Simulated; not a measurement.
Results of a calculation; reference values are marked as such.
Sr13+, 25 electrons, occupied as [Ar] 3d7.

Level of theory: scalar-relativistic Kohn-Sham, OLYP, spin-polarised, spherical densities, finite nucleus; open shells are filled with parallel spins first (spin-orbit coupling, left out, can overturn this in heavy ions); Fermi nuclear charge, rms radius 4.224 fm (a radial shooting solver on a logarithmic mesh with Libxc functionals).

Energy parts (hartree):
total: -3109.43585
kinetic: 3190.70452
electron-nucleus: -7181.08887
Hartree: 976.63047
exchange-correlation: -95.68198

Orbitals (lengths in bohr, moments of r in powers of bohr; r(max) is where P^2 peaks; r(90%) holds 90 % of the orbital's charge):
| orbital | occ. | eigenvalue (hartree) | <1/r> | r(90%) | r(max) |
|---|---|---|---|---|---|
| 1s up | 1 | -598.2034 | 38.99 | 0.0701 | 0.02554 |
| 1s down | 1 | -598.2021 | 38.99 | 0.0701 | 0.02554 |
| 2s up | 1 | -91.93900 | 8.712 | 0.266 | 0.1451 |
| 2s down | 1 | -91.75443 | 8.726 | 0.266 | 0.1450 |
| 2p up | 3 | -83.12189 | 8.503 | 0.245 | 0.1160 |
| 2p down | 3 | -82.98629 | 8.515 | 0.244 | 0.1159 |
| 3s up | 1 | -23.68953 | 3.048 | 0.695 | 0.4274 |
| 3s down | 1 | -23.44661 | 3.035 | 0.697 | 0.4280 |
| 3p up | 3 | -20.81959 | 2.915 | 0.709 | 0.4196 |
| 3p down | 3 | -20.57124 | 2.899 | 0.712 | 0.4205 |
| 3d up | 5 | -16.20331 | 2.717 | 0.707 | 0.3573 |
| 3d down | 2 | -15.91734 | 2.701 | 0.714 | 0.3593 |
| 4s up | 0 | -9.90118 | 1.319 | 1.49 | 1.011 |
| 4s down | 0 | -9.84155 | 1.308 | 1.50 | 1.016 |
| 4p up | 0 | -8.95092 | 1.247 | 1.56 | 1.054 |
| 4p down | 0 | -8.89438 | 1.238 | 1.57 | 1.060 |
| 4d up | 0 | -7.47154 | 1.135 | 1.68 | 1.120 |
| 4d down | 0 | -7.41448 | 1.128 | 1.69 | 1.128 |
| 4f up | 0 | -6.03264 | 0.9514 | 1.76 | 1.092 |
| 4f down | 0 | -5.98538 | 0.9396 | 1.77 | 1.105 |

The highest occupied level is 3d down at -433.13 eV. For comparison, the ionisation energy in NIST's Atomic Spectra Database is 454 eV (theoretical). In exact Kohn-Sham theory the highest level is minus the ionisation energy, but local and semilocal functionals leave it too shallow, through self-interaction and a potential that decays too fast; potentials with the right tail come closer.

Time and hardware: the run behind this needed 0.21 s of wall time on one thread (processor not recorded).
